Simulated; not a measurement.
Ni(methallyl)Me(PH3) (C₅H₁₃NiP). Charge 0, multiplicity 1. Geometry PBE0-D4/def2-SVP, basis def2-TZVP.

| atom | x (Å) | y (Å) | z (Å) |
| --- | --- | --- | --- |
| Ni1 | 0.302 | -0.165 | 0.433 |
| C2 | -0.541 | 1.662 | 0.114 |
| C3 | -1.349 | 0.608 | -0.364 |
| C4 | -1.589 | 0.434 | -1.838 |
| C5 | -1.658 | -0.431 | 0.543 |
| H6 | -0.665 | 2.018 | 1.145 |
| H7 | -0.184 | 2.418 | -0.593 |
| H8 | -2.570 | 0.860 | -2.104 |
| H9 | -0.827 | 0.951 | -2.439 |
| H10 | -1.599 | -0.629 | -2.122 |
| H11 | -1.841 | -0.201 | 1.600 |
| H12 | -2.151 | -1.336 | 0.177 |
| C13 | 0.756 | -1.988 | 0.885 |
| H14 | 1.385 | -2.029 | 1.794 |
| H15 | 1.356 | -2.435 | 0.069 |
| H16 | -0.106 | -2.650 | 1.057 |
| P17 | 2.319 | 0.536 | 0.409 |
| H18 | 2.699 | 1.535 | 1.348 |
| H19 | 2.846 | 1.187 | -0.742 |
| H20 | 3.415 | -0.345 | 0.628 |

```tsv
run	HOMO (eV)	LUMO (eV)
A	-7.35	0.76
B	-6.02	-0.28
C	-4.29	-1.27
D	-4.48	-1.18
E	-4.39	-1.39
```

**Question.** The runs used BLYP, CAM-B3LYP, PBE, PBE0, r2SCAN. Estimate which is which.

**Answer.** A CAM-B3LYP (range-separated); B PBE0 (25 % exact exchange); C BLYP (0 % exact exchange); D r2SCAN (0 % exact exchange); E PBE (0 % exact exchange). Exact exchange lowers occupied and raises empty levels; among semilocal functionals meta-GGAs tend to open the gap a little, and such runs are hard to tell apart. The gap grows from 3.00 eV (PBE) to 8.11 eV (CAM-B3LYP).

Cost: 5 timed runs behind this (inputs of 20 atoms) needed 9.5 to 20 s of wall time each (median 18 s), on 4 threads of Arm Neoverse N1. Of these: PBE0-D4/def2-TZVP single point, 18 s. Launch command: `dft run in.yaml --threads 4 --pin off --events-out ev --progress --plain --max-ram 8704MiB`. The hosts were shared, and the program was a development build.
